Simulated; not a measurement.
Input (B3LYP-D3(BJ)/def2-TZVP):

Input:
```yaml
crystal:
  periodic: [false, false, false]
  atoms:
    - {symbol: Ga, position_ang: [-0.50901644, -0.47948368, -0.68864635]}
    - {symbol: F, position_ang: [0.57097675, 0.43473469, 0.73767858]}
basis:
  gaussian:
    orbitals: def2-TZVP
hamiltonian:
  xc: b3lyp
  dispersion: d3bj
total_charge: -1
magnetization: {spin_polarized: true, initial_magnetization: 1}
relax: {f_tol: 0.002, max_steps: 150}
```

Output:

```
WARN dft: RAYON_NUM_THREADS=1 ignored (pool sized by the plan → 1); use --threads N
Functional definition: B3LYP
integrals: 0.02 GiB planned
559 factors; their error is unknown
mean field: 0.26 GiB planned
mean field evaluation 1: about -55064.0733 eV, gradient 9.5e1 eV
mean field evaluation 2: about -55038.2124 eV, gradient 1.4e2 eV
mean field evaluation 4: about -55098.3323 eV, gradient 3.6e0 eV
mean field evaluation 8: about -55098.3970 eV, gradient 1.4e-1 eV
mean field evaluation 16: about -55098.5564 eV, gradient 2.1e-5 eV
mean field -55098.55636855 eV, -2024.8345994013 hartree, gradient 2.1e-5 eV, S^2 0.752986; 1 other end points of the search recorded, 0 dependent functions left out
the calculation of the forces begins
reference -55098.55654086 eV, -2024.8346057336 hartree; 21, 20 occupied and 58, 59 virtual orbitals, 559 factors
relax step   1: F+E_penalty+E_count = -55098.58138330 eV  Δ(F+E_penalty+E_count) = +0.000e0 eV  max|allowed force component| = 6.350e-1 eV/Å  Δτ_max = 0.0000 Å  (49 SCF iters, accepted)
these checks for a lower state are left out or cut short: starts, cluster_reference, orbital_swaps, neighbouring_geometries, increment
integrals: 0.02 GiB planned
559 factors; their error is unknown
mean field: 0.27 GiB planned
mean field evaluation 32: about -55098.5900 eV, gradient 1.9e-4 eV
mean field -55098.59004943 eV, -2024.8358371509 hartree, gradient 1.7e-5 eV, S^2 0.753033; 0 other end points of the search recorded, 0 dependent functions left out
the calculation of the forces begins
reference -55098.59022093 eV, -2024.8358434533 hartree; 21, 20 occupied and 58, 59 virtual orbitals, 559 factors
relax step   2: F+E_penalty+E_count = -55098.61506338 eV  Δ(F+E_penalty+E_count) = -3.368e-2 eV  max|allowed force component| = 4.080e-1 eV/Å  Δτ_max = 0.0227 Å  (31 SCF iters, accepted)
these checks for a lower state are left out or cut short: starts, cluster_reference, orbital_swaps, neighbouring_geometries, increment
integrals: 0.02 GiB planned
559 factors; their error is unknown
mean field: 0.27 GiB planned
mean field -55098.60793738 eV, -2024.8364945209 hartree, gradient 2.5e-5 eV, S^2 0.753091; 0 other end points of the search recorded, 0 dependent functions left out
the calculation of the forces begins
reference -55098.60810741 eV, -2024.8365007693 hartree; 21, 20 occupied and 58, 59 virtual orbitals, 559 factors
relax step   3: F+E_penalty+E_count = -55098.63296274 eV  Δ(F+E_penalty+E_count) = -1.790e-2 eV  max|allowed force component| = 5.315e-2 eV/Å  Δτ_max = 0.0265 Å  (31 SCF iters, accepted)
these checks for a lower state are left out or cut short: starts, cluster_reference, orbital_swaps, neighbouring_geometries, increment
integrals: 0.02 GiB planned
559 factors; their error is unknown
mean field: 0.27 GiB planned
mean field -55098.60818894 eV, -2024.8365037656 hartree, gradient 1.6e-5 eV, S^2 0.753098; 0 other end points of the search recorded, 0 dependent functions left out
the calculation of the forces begins
reference -55098.60835879 eV, -2024.8365100072 hartree; 21, 20 occupied and 58, 59 virtual orbitals, 559 factors
relax step   4: F+E_penalty+E_count = -55098.63321633 eV  Δ(F+E_penalty+E_count) = -2.536e-4 eV  max|allowed force component| = 3.970e-4 eV/Å  Δτ_max = 0.0033 Å  (32 SCF iters, accepted)
integrals: 0.02 GiB planned
559 factors; their error is unknown
mean field: 0.27 GiB planned
mean field evaluation 64: about -55098.6082 eV, gradient 3.7e-3 eV
mean field -55098.60818894 eV, -2024.8365037656 hartree, gradient 1.6e-5 eV, S^2 0.753098; 2 other end points of the search recorded, 0 dependent functions left out
the calculation of the forces begins
reference -55098.60835879 eV, -2024.8365100072 hartree; 21, 20 occupied and 58, 59 virtual orbitals, 559 factors
Total energy: -55098.63338617 eV, -2024.8374297466 hartree
Atom 0 at    -0.480761    -0.455565    -0.651330 Å, force     0.000301     0.000254     0.000397 eV/Å
Atom 1 at     0.542721     0.410816     0.700362 Å, force    -0.000301    -0.000254    -0.000397 eV/Å
Dipole moment:    -0.077518    -0.065619    -0.102376 e Å
```
